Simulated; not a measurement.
Results of a calculation; reference values are marked as such.
Bk11+, 86 electrons, occupied as [Hg] 5f4 6p2.

Code: a radial shooting solver on a logarithmic mesh with Libxc functionals. Model: non-relativistic Kohn-Sham, LDA (Slater exchange, Perdew-Wang correlation), spin-unpolarised, spherical densities, point nucleus; relativity is left out, which matters for an element this heavy.

Energy parts (eV):
total: -790791.21
kinetic: 790594.33
electron-nucleus: -1860744.91
Hartree: 291789.62
exchange-correlation: -12430.26

Orbitals (lengths in bohr, moments of r in powers of bohr; r(90%) holds 90 % of the orbital's charge):
orbital  occ.  eigenvalue (eV)   <1/r>  r(90%)
1s          2        -112255.0   96.40  0.0277
2s          2        -19835.08   22.91  0.0996
2p          6        -19235.69   22.97  0.0884
3s          2        -5222.911   9.064   0.235
3p          6        -4925.365   9.035   0.227
3d         10        -4367.596   8.994   0.203
4s          2        -1487.199   4.150   0.485
4p          6        -1347.166   4.079   0.488
4d         10        -1084.869   3.938   0.491
4f         14        -719.2818   3.724   0.484
5s          2        -462.3379   1.986   0.964
5p          6        -405.4637   1.903    1.00
5d         10        -304.1601   1.724    1.10
6s          2        -187.8614  0.9769    1.86
5f          4        -181.4306   1.387    1.38
6p          2        -167.2578  0.9189    1.98

The highest occupied level is 6p at -167.26 eV. For comparison, the ionisation energy in NIST's Atomic Spectra Database is 195 eV (theoretical). In exact Kohn-Sham theory the highest level is minus the ionisation energy, but local and semilocal functionals leave it too shallow, through self-interaction and a potential that decays too fast; potentials with the right tail come closer. The density falls to 0.001 e/bohr^3 at r = 2.66 bohr. Summed over all electrons, <r^2> = 27.91 bohr^2, which gives a Langevin (diamagnetic) susceptibility term of -22.1 x 10^-6 cm^3/mol. The electron density at the nucleus is 6.592e+05 e/bohr^3.

Beside tabulated values, note that spin-unpolarised runs miss the spin-polarisation part of the exchange energy of open shells.

Timing: the calculation behind this took 0.14 s on one thread (processor not recorded).
